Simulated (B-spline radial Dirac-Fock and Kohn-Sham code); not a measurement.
## X-ray emission lines of Hs¹⁷⁺

System: Hs¹⁷⁺, [Rn] 5f5 (tabulated as the ground configuration, which this calculation does not bear out).

Calculated with a radial finite-basis atomic code, using Dirac-Fock ΔSCF + Breit + QED. A line energy is the difference of two single-hole energies; the list is a selection of electric-dipole transitions between resolved j subshells. Correlation energy is missing from these numbers.

```csv
line,energy (eV),wavelength (Å)
K-N3,171225.0,0.072410
K-N2,170627.7,0.072664
K-M3,166320.1,0.074546
K-M2,164215.2,0.075501
K-L3,148033.7,0.083754
K-L2,139318.3,0.088993
L1-O3,34397.9,0.36044
L2-O4,33498.1,0.37012
L1-N3,32965.9,0.37610
L1-N2,32368.6,0.38304
L2-N4,32268.8,0.38422
L2-N1,31074.9,0.39899
L1-M3,28061.0,0.44184
L2-M4,27748.0,0.44682
L1-M2,25956.1,0.47767
L3-O5,24809.0,0.49976
L2-M1,24405.1,0.50803
L3-O1,24347.4,0.50923
L3-N5,23653.9,0.52416
L3-N4,23553.4,0.52640
L3-N1,22359.5,0.55450
L3-M5,19405.2,0.63892
L3-M4,19032.7,0.65143
L3-M1,15689.7,0.79023
M3-N5,5367.4,2.3099
M4-N6,5097.9,2.4321
M5-N7,4753.8,2.6081
M5-N6,4725.4,2.6238
M5-N3,3786.1,3.2747
M4-N2,3561.3,3.4814
```
